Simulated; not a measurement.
Reactions of AlH₅O₂Si, SMILES `[OH][AlH][SiH2]O`.

Program: an electronic-structure code. Geometries: PBE0-D4/def2-TZVP. ΔE: electronic, gas phase. CCSD(T)/CBS is the MP2 limit (def2-TZVPP, def2-QZVPP) plus CCSD(T) − MP2 in def2-TZVPP, frozen cores. This one scheme is used for every species, atoms too. DFT in def2-TZVPP. Open shells (•) are unrestricted, without spin–orbit coupling. Spin–orbit coupling would lower the free atoms: a little for Al, O, Si. Elements past krypton have def2 core potentials. Bonds to Cd, Sn are less sure, by a few kJ/mol each and by 10 to 20 or more in all where they break to atoms, as the def2 sets lack core-valence functions. Each species was taken in one conformer, which may not be the lowest. Close contacts that the SMILES don't draw, and that count in the energies: F···Al 2.04 Å in `[OH][AlH][S]BF`.

```json
{"reaction": "`[OH][AlH][SiH2]O` → `[OH][AlH2]` + `O[SiH]`", "CCSD/CBS(def2) (kJ/mol)": "169", "PBE0-D4 (kJ/mol)": "189", "r2SCAN-D4 (kJ/mol)": "189", "ωB97X-V (kJ/mol)": "180", "CCSD(T)/CBS(def2) (kJ/mol)": "171"}
{"reaction": "`[OH][AlH][SiH2]O` + `C=C(O)F` → `C=[C](F)[AlH][OH]` + `O[SiH2]O`", "CCSD/CBS(def2) (kJ/mol)": "-181", "PBE0-D4 (kJ/mol)": "-149", "r2SCAN-D4 (kJ/mol)": "-162", "ωB97X-V (kJ/mol)": "-164", "CCSD(T)/CBS(def2) (kJ/mol)": "-180"}
{"reaction": "`[OH][AlH][SiH2]O` → Al• + 5 H• + 2 O• + Si•", "CCSD/CBS(def2) (kJ/mol)": "2954", "PBE0-D4 (kJ/mol)": "2918", "r2SCAN-D4 (kJ/mol)": "2974", "ωB97X-V (kJ/mol)": "2985", "CCSD(T)/CBS(def2) (kJ/mol)": "2994"}
{"reaction": "`[OH][AlH][SiH2]O` + `C[CH2][Cd][CH3]` → `C[SiH2][AlH][OH]` + `C[CH2][Cd][OH]`", "CCSD/CBS(def2) (kJ/mol)": "33", "PBE0-D4 (kJ/mol)": "31", "r2SCAN-D4 (kJ/mol)": "29", "ωB97X-V (kJ/mol)": "31", "CCSD(T)/CBS(def2) (kJ/mol)": "33"}
{"reaction": "`[OH][AlH][SiH2]O` + PH₃ → `[OH][AlH][SiH2]P` + H₂O", "CCSD/CBS(def2) (kJ/mol)": "45", "PBE0-D4 (kJ/mol)": "31", "r2SCAN-D4 (kJ/mol)": "41", "ωB97X-V (kJ/mol)": "48", "CCSD(T)/CBS(def2) (kJ/mol)": "41"}
{"reaction": "`[OH][AlH][SiH2]O` + H₂ → `[OH][AlH][SiH3]` + H₂O", "CCSD/CBS(def2) (kJ/mol)": "43", "PBE0-D4 (kJ/mol)": "40", "r2SCAN-D4 (kJ/mol)": "51", "ωB97X-V (kJ/mol)": "46", "CCSD(T)/CBS(def2) (kJ/mol)": "45"}
{"reaction": "`[OH][AlH][SiH2]O` + `FBS` → `[OH][AlH][S]BF` + `O[SiH3]`", "CCSD/CBS(def2) (kJ/mol)": "-141", "PBE0-D4 (kJ/mol)": "-127", "r2SCAN-D4 (kJ/mol)": "-139", "ωB97X-V (kJ/mol)": "-135", "CCSD(T)/CBS(def2) (kJ/mol)": "-143"}
{"reaction": "`[OH][AlH][SiH2]O` → `[OH][Al]([OH])[SiH3]`", "CCSD/CBS(def2) (kJ/mol)": "-78", "PBE0-D4 (kJ/mol)": "-76", "r2SCAN-D4 (kJ/mol)": "-79", "ωB97X-V (kJ/mol)": "-76", "CCSD(T)/CBS(def2) (kJ/mol)": "-78"}
{"reaction": "`[OH][AlH][SiH2]O` + H₂ → `O[SiH2][AlH2]` + H₂O", "CCSD/CBS(def2) (kJ/mol)": "115", "PBE0-D4 (kJ/mol)": "113", "r2SCAN-D4 (kJ/mol)": "127", "ωB97X-V (kJ/mol)": "117", "CCSD(T)/CBS(def2) (kJ/mol)": "119"}
{"reaction": "`[OH][AlH][SiH2]O` + `B[CH2][SnH2][CH3]` → `[CH3][SnH2][SiH2]O` + `B[CH2][AlH][OH]`", "CCSD/CBS(def2) (kJ/mol)": "-50", "PBE0-D4 (kJ/mol)": "-53", "r2SCAN-D4 (kJ/mol)": "-57", "ωB97X-V (kJ/mol)": "-53", "CCSD(T)/CBS(def2) (kJ/mol)": "-49"}
```

Largest T1 diagnostic: 0.018, for Al•.

Wall times of runs on species here (2 to 13 atoms): PBE0-D4/def2-TZVPP single point (22 runs), 0.05 to 5 s each; r2SCAN-D4/def2-TZVPP single point (22 runs), 0.2 to 8 s each; CCSD(T)/def2-QZVPP single point (6 runs), 0.15 s to 3.1 min each; MP2/def2-QZVPP single point (16 runs), 4.3 to 34 s each; CCSD(T)/def2-TZVPP single point (22 runs), 0.1 s to 7.9 min each; PBE0-D4/def2-TZVP vibrational analysis (20 runs), 0.15 s to 3.2 min each. They ran on 2 to 4 threads of various Arm Neoverse and Intel Xeon processors (where recorded). Some hosts were shared with other jobs. The program was a development build.
